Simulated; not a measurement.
Removal energies from the thorium ion Th12+, [Xe] 4f14 5d10, by Delta-SCF beside the eigenvalue of the level emptied. Calculated with a radial shooting solver on a logarithmic mesh with Libxc functionals: scalar-relativistic Kohn-Sham, PBE, spin-polarised, spherical densities, finite nucleus; Fermi nuclear charge, rms radius of each element as measured or else 0.836 A^(1/3) + 0.57 fm. Open shells are filled with parallel spins first.

| removed from | final configuration | Delta-SCF (eV) | -eigenvalue (eV) |
|---|---|---|---|
| 5d | [Xe] 4f14 5d9 | 265.47 | 253.72 |
| 5p | [Kr] 4d10 4f14 5s2 5p5 5d10 | 368.87 | 355.90 |
| 5s | [Kr] 4d10 4f14 5s1 5p6 5d10 | 463.42 | 449.37 |
| 4f | [Xe] 4f13 5d10 | 522.08 | 499.33 |

Time and hardware: 5 timed runs behind this took 0.28 to 0.3 s of wall time each (median 0.29 s), on one thread (processor not recorded).
